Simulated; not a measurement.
`ClB(Cl)[SeH]` + `N=C=O` → `O=C=NB(Cl)Cl` + H₂Se at 500 K and 1 bar (ligand exchange at a B–Se bond).

Calculated with an electronic-structure code (gas phase, PBE0-D4/def2-TZVP geometries, no zero-point term in ΔE). CCSD(T)/CBS is the MP2 limit (def2-TZVPP, def2-QZVPP) plus CCSD(T) − MP2 in def2-TZVPP, frozen cores. This one scheme is used for every species. For Se outer-core shells are correlated without core-valence functions, which leaves a few kJ/mol of doubt a bond. Scalar relativity is left out up to krypton. Each species was taken in one conformer, which may not be the lowest.

```csv
species,CCSD(T)/CBS energy (Eh),H − E (kJ/mol),S (J/(mol·K))
`ClB(Cl)[SeH]`,-3345.76079,72.1,365.9
`N=C=O`,-168.51995,77.7,264.2
`O=C=NB(Cl)Cl`,-1112.39409,91.9,394.4
H₂Se,-2401.89790,53.1,237.8
```

H − E and S are ideal-gas, rigid-rotor, harmonic terms from PBE0-D4/def2-TZVP, for one conformer and one mirror image of each species. 1 Eh = 2625.50 kJ/mol, R = 8.31446 J/(mol·K).

Problem. By hand: ΔE, ΔH, ΔS and ΔG.

Solution. ΔE = (-1112.39409) + (-2401.89790) − (-3345.76079) − (-168.51995) = -0.01125 Eh = -29.5 kJ/mol. Δ(H − E) = 91.9 + 53.1 − 72.1 − 77.7 = -4.8, so ΔH = -34.3 kJ/mol. ΔS = 394.4 + 237.8 − 365.9 − 264.2 = 2.1 J/(mol·K). ΔG = -34.3 − 500 × (2.1)/1000 = -35.3 kJ/mol.

Problem. By hand: the equilibrium constant, and the temperature at which ΔG would vanish if ΔH and ΔS stayed fixed.

Solution. log₁₀ K = −ΔG/(RT ln 10) = 3.7. ΔH and −TΔS have one sign here, so there is no such temperature. One of them is within its doubt of zero, so this could turn.

The number of gas molecules stays the same, so ΔS is small and ΔH decides. A doubt of 5 kJ/mol in ΔE shifts log₁₀ K by 0.5 here. Other conformers and mirror images would add mixing entropy, several J/(mol·K) or more a flexible species. Modes under 60 cm⁻¹, often nearly free rotors, make the harmonic entropy too high. These are equilibria of isolated gas molecules and say nothing of rates. Largest T1 diagnostic: 0.018 (customary marks: 0.02 for closed shells, 0.045 for open ones).

Wall times of runs on species here (3 to 6 atoms): PBE0-D4/def2-TZVPP single point (4 runs), 0.56 to 3.5 s each on 2 to 4 threads; MP2/def2-QZVPP single point (2 runs), 9.5 to 17 s each on 2 to 4 threads; CCSD(T)/def2-QZVPP single point (2 runs), 7.5 to 28 s each on 2 threads; PBE0-D4/def2-TZVP relaxation (4 runs), 3.7 to 45 s each on 2 to 4 threads; CCSD(T)/def2-TZVPP single point (4 runs), 1.4 to 66 s each on 2 to 4 threads; PBE0-D4/def2-TZVP vibrational analysis (4 runs), 4.5 to 99 s each on 2 to 4 threads. They ran on AMD EPYC 7R13 or Arm Neoverse V2 (where recorded). Some hosts were shared, so the times are rough. The program was a development build.
